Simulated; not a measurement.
Reactions of C2H8AlNSi, SMILES `N=[CH][AlH][CH2][SiH3]`.

Program: an electronic-structure code. Geometries: PBE0-D4/def2-TZVP. ΔE: electronic, gas phase. CBS: MP2 limit from def2 TZ/QZ plus the TZ coupled-cluster correction, frozen cores. This one scheme is used for every species. DFT in def2-TZVPP. One conformer a species, not always the lowest.

```json
{"reaction": "`N=[CH][AlH][CH2][SiH3]` + SiH₄ → `[SiH3][CH2][AlH][SiH3]` + `C=N`", "PBE-D4 (kJ/mol)": "-17", "r2SCAN-D4 (kJ/mol)": "-11", "ωB97M-V (kJ/mol)": "-2", "CCSD(T)/CBS(def2) (kJ/mol)": "-9"}
{"reaction": "`N=[CH][AlH][CH2][SiH3]` + `OCF` → `N=COCF` + `[AlH2][CH2][SiH3]`", "PBE-D4 (kJ/mol)": "18", "r2SCAN-D4 (kJ/mol)": "13", "ωB97M-V (kJ/mol)": "22", "CCSD(T)/CBS(def2) (kJ/mol)": "28"}
{"reaction": "`N=[CH][AlH][CH2][SiH3]` → `[CH3][AlH][CH]=N` + `[SiH2]`", "PBE-D4 (kJ/mol)": "250", "r2SCAN-D4 (kJ/mol)": "267", "ωB97M-V (kJ/mol)": "241", "CCSD(T)/CBS(def2) (kJ/mol)": "246"}
{"reaction": "`N=[CH][AlH][CH2][SiH3]` + H–F → `N=[CH][AlH][F]` + `C[SiH3]`", "PBE-D4 (kJ/mol)": "-169", "r2SCAN-D4 (kJ/mol)": "-181", "ωB97M-V (kJ/mol)": "-178", "CCSD(T)/CBS(def2) (kJ/mol)": "-174"}
{"reaction": "`N=[CH][AlH][CH2][SiH3]` + H₂ → `[CH3][AlH][CH]=N` + SiH₄", "PBE-D4 (kJ/mol)": "-7", "r2SCAN-D4 (kJ/mol)": "-8", "ωB97M-V (kJ/mol)": "-12", "CCSD(T)/CBS(def2) (kJ/mol)": "-10"}
```

Largest T1 diagnostic: 0.014, for `[SiH2]`.

Wall-clock times of runs on species here (2 to 13 atoms): PBE0-D4/def2-TZVPP single point (13 runs), 0.05 to 6 s each; PBE0-D4/def2-TZVP vibrational analysis (11 runs), 0.15 s to 2.8 min each. They ran on 2 to 4 threads of various Arm Neoverse and Intel Xeon processors (where recorded). Some hosts were shared, so the times are rough. The program was a development build.
